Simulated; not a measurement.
Two isomers of C3H5AlO: A = `C=[C]1[O][Al]1[CH3]`, B = `C[C]1=[C](O)[AlH]1`.

Isolated molecules relaxed with PBE0-D4/def2-TZVP; ΔE leaves out vibrations. CCSD(T)/CBS is the MP2 limit (def2-TZVPP, def2-QZVPP) plus CCSD(T) − MP2 in def2-TZVPP, frozen cores. DFT in def2-TZVPP. B3LYP here is the variant with VWN-RPA as its local correlation; programs differ in this. One conformer a species, not always the lowest.

Task: Which isomer does CCSD(T)/CBS put lower? Give the gap. (Best estimate.)

Result: the program gave: A, by 26.7 kcal/mol.

Task: Give E(B) − E(A) in kcal/mol with LDA (SPW92), BLYP-D4, ωB97M-V, B3LYP-D4, MP2/def2-TZVPP, CCSD/def2-TZVPP, CCSD(T)/def2-TZVPP. (Estimate.)

Result: the program gave: LDA (SPW92) 23.5, BLYP-D4 28.9, ωB97M-V 26.5, B3LYP-D4 27.5, MP2/def2-TZVPP 26.6, CCSD/def2-TZVPP 26.1, CCSD(T)/def2-TZVPP 26.4. None reverses the order clearly.

Largest T1 diagnostic: 0.016.

From PBE to PBE0 (25 % exact exchange), in def2-TZVPP and without D4, E(B) − E(A) moves by −1.7 kcal/mol. At CCSD(T), def2-SVP lies −5.3 kcal/mol from the extrapolated value and def2-TZVPP −0.3 kcal/mol.

Wall-clock times of runs on species here (10 atoms): BLYP-D4/def2-TZVPP single point (2 runs), 2.2 to 3.6 s each; CCSD(T)/def2-TZVPP single point (2 runs), 2.6 to 9.8 min each. They ran on 2 threads of Arm Neoverse V1 or Intel Xeon 6975P-C. The hosts were shared with other jobs. The program was a development build.
